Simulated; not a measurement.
The numbers below are computed, except where a source is named.
Species: neutral praseodymium. Configuration: [Kr] 4d10 4f5 5p6 6s2 (not the ground configuration). Code: a radial shooting solver on a logarithmic mesh with Libxc functionals. Model: Dirac Kohn-Sham, PBE, spin-unpolarised, spherical densities, finite nucleus; open shells are shared between the two j in proportion to 2j + 1; Fermi nuclear charge, rms radius 4.8919 fm.

Normalised radial functions P(r) = r R(r) (large component), r in bohr:

r           5p3/2
0.002498   0.0026
0.003413   0.0047
0.004625   0.0082
0.006319   0.0144
0.008633   0.0247
0.0117     0.0407
0.01598    0.0657
0.02166    0.0998
0.02959    0.1427
0.04043    0.1833
0.05479    0.1983
0.07485    0.1539
0.1014     0.0277
0.1386    -0.1596
0.1893    -0.2859
0.2566    -0.1974
0.3506     0.1266
0.4751     0.4139
0.6491     0.3226
0.8867    -0.1822
1.202     -0.6937
1.642     -0.8586
2.225     -0.6406
3.04      -0.3057
4.153     -0.0925
5.628     -0.0168
7.689     -0.0014
10.42     0.0000
14.24     0.0000

5p3/2: eigenvalue -21.355 eV, 3 radial nodes at r = 0.107, 0.315, 0.805 bohr, <r> = 1.80 bohr, 90 % of the charge inside 2.64 bohr.

The run behind this needed 0.3 s (wall time) on one thread (processor not recorded).
